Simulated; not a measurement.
All-electron atom: No57+ in [Kr] 4d9 (the NIST ground configuration).

Calculated with a radial shooting solver on a logarithmic mesh with Libxc functionals: scalar-relativistic Kohn-Sham, BLYP, spin-unpolarised, spherical densities, point nucleus.

Energy parts (hartree):
total: -34158.9764
kinetic: 43089.0439
electron-nucleus: -83494.3798
Hartree: 6691.0831
exchange-correlation: -444.7235

Orbitals (lengths in bohr, moments of r in powers of bohr):
orbital  occ.  eigenvalue (hartree)  <1/r>
1s          2             -5642.784  151.4
2s          2             -1189.806  35.68
2p          6             -967.0380  27.63
3s          2             -390.9577  13.07
3p          6             -330.1849  10.87
3d         10             -287.2601  9.930
4s          2             -175.0744  6.119
4p          6             -153.4523  5.298
4d          9             -136.5023  4.879
5s          0             -98.21579  3.411
5p          0             -88.78011  3.037

The highest occupied level is 4d at -3714.4 eV. The density falls to 0.001 e/bohr^3 at r = 0.79 bohr. Summed over all electrons, <r^2> = 1.763 bohr^2, which gives a Langevin (diamagnetic) susceptibility term of -1.4 x 10^-6 cm^3/mol.

The calculation behind this needed 0.13 s (wall time) on one thread (processor not recorded).
